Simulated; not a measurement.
The numbers below are computed, except where a source is named.
All-electron atom: Au3+ in [Xe] 4f14 5d7 6p1 (not the ground configuration). Code: a radial shooting solver on a logarithmic mesh with Libxc functionals. Model: non-relativistic Kohn-Sham, TASK exchange with Perdew-Wang LDA correlation, spin-unpolarised, spherical densities, point nucleus; meta-GGA in the generalised Kohn-Sham scheme; relativity is left out, which matters for an element this heavy.

Unscreened Slater integrals over Kohn-Sham orbitals (eV).

| integral | value |
|---|---|
| F0(6p,6p) | 8.5128 |
| F2(6p,6p) | 4.6470 |
| F0(6p,5d) | 10.433 |
| F2(6p,5d) | 3.3367 |
| G1(6p,5d) | 1.1711 |
| G3(6p,5d) | 1.0531 |
| F0(6p,5p) | 10.707 |
| F2(6p,5p) | 2.7185 |
| G0(6p,5p) | 0.50250 |
| G2(6p,5p) | 0.68382 |
| F0(6p,5s) | 10.790 |
| G1(6p,5s) | 0.72348 |
| F0(5d,5d) | 18.011 |
| F2(5d,5d) | 9.4899 |
| F4(5d,5d) | 6.3560 |
| F0(5d,5p) | 19.766 |
| F2(5d,5p) | 10.204 |
| G1(5d,5p) | 12.728 |
| G3(5d,5p) | 7.9265 |
| F0(5d,5s) | 20.289 |
| G2(5d,5s) | 9.4185 |
| F0(5p,5p) | 22.248 |
| F2(5p,5p) | 12.017 |
| F0(5p,5s) | 23.041 |
| G1(5p,5s) | 15.958 |
| F0(5s,5s) | 23.943 |

Derived for the open shells (J is the average intra-shell exchange parameter used in DFT+U). 5d: Racah B = F2/49 - 5 F4/441 = 0.1216 eV, C = 35 F4/441 = 0.5044 eV, C/B = 4.15, F4/F2 = 0.670, J = (F2 + F4)/14 = 1.132 eV. 6p: J = F2/5 = 0.9294 eV.

Run time: the calculation behind this took 0.11 s of wall time on one thread (processor not recorded).
